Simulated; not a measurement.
`BrB1CCO1` + `[ZnH][Br]` → `B1CCO1` + `[Br][Zn][Br]`  (redistribution)

Calculated with an electronic-structure code (gas phase, PBE0-D4/def2-TZVP geometries, no zero-point term in ΔE). CCSD(T)/CBS is the MP2 limit (def2-TZVPP, def2-QZVPP) plus CCSD(T) − MP2 in def2-TZVPP, frozen cores. For Br outer-core shells are correlated without core-valence functions, which leaves a few kJ/mol of doubt a bond. Scalar relativity is left out up to krypton.

```csv
species,CCSD(T)/CBS(def2) energy (Eh)
`BrB1CCO1`,-2751.85873
`[ZnH][Br]`,-4352.34557
`B1CCO1`,-179.08918
`[Br][Zn][Br]`,-6925.13790
```

**Question.** Work out ΔE.

**Answer.** ΔE = (-179.08918) + (-6925.13790) − (-2751.85873) − (-4352.34557) = -0.02278 Eh = -59.8 kJ/mol.

Largest T1 diagnostic among the species: 0.014.

The D4 term adds +3.8 kJ/mol with B3LYP and +2.1 kJ/mol with PBE0; it sums over pairs of atoms, weighted by their polarisabilities, and B3LYP, whose exchange is more repulsive, gets the larger term. In def2-TZVPP, CCSD(T) changes the Hartree–Fock value by +36.7 kJ/mol (the triples alone add +5.2 kJ/mol) and MP2 by +39.6 kJ/mol. From PBE to PBE0 (25 % exact exchange), in def2-TZVPP and without D4, ΔE moves by −9.7 kJ/mol.

B3LYP here is the variant with VWN-RPA as its local correlation; programs differ in this.

Wall-clock times of runs on species here (3 to 9 atoms): PBE0-D4/def2-TZVPP single point (4 runs), 2.1 to 3.3 s each on 2 to 4 threads; CCSD(T)/def2-TZVPP single point (2 runs), 49 s to 2.6 min each on 4 threads. The processor was Arm Neoverse V2 (where recorded). Some hosts were shared with other jobs. The program was a development build.
